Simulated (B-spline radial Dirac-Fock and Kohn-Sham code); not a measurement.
# X-ray scattering factor of Lr⁸⁴⁺

System: lawrencium as Lr⁸⁴⁺, configuration [Ar] 3d1.

The computed values come from an atomic code on a B-spline grid: Dirac-Fock densities. f₀ is the Fourier transform of the spherical electron density, S the Waller-Hartree incoherent function, and s = sin θ/λ.

```
s (Å⁻¹)      f₀       S
      0  19.000   0.000
   0.05  18.997   0.003
   0.07  18.994   0.007
   0.09  18.990   0.011
   0.11  18.985   0.017
   0.14  18.976   0.027
   0.17  18.964   0.040
   0.22  18.940   0.066
   0.27  18.909   0.099
   0.34  18.856   0.157
   0.43  18.771   0.249
   0.55  18.627   0.404
   0.69  18.419   0.627
   0.87  18.089   0.973
    1.1  17.577   1.500
   1.38  16.836   2.237
   1.74  15.743   3.277
    2.2  14.220   4.645
   2.77  12.324   6.256
   3.49  10.192   8.033
    4.4   8.171   9.834
   5.54   6.616  11.495
   6.98   5.509  12.969
```

f₀ starts at the number of electrons, 19, and has fallen to half at s ≈ 3.80 Å⁻¹. The sum of ⟨r²⟩ over the electrons is 0.1698 bohr².
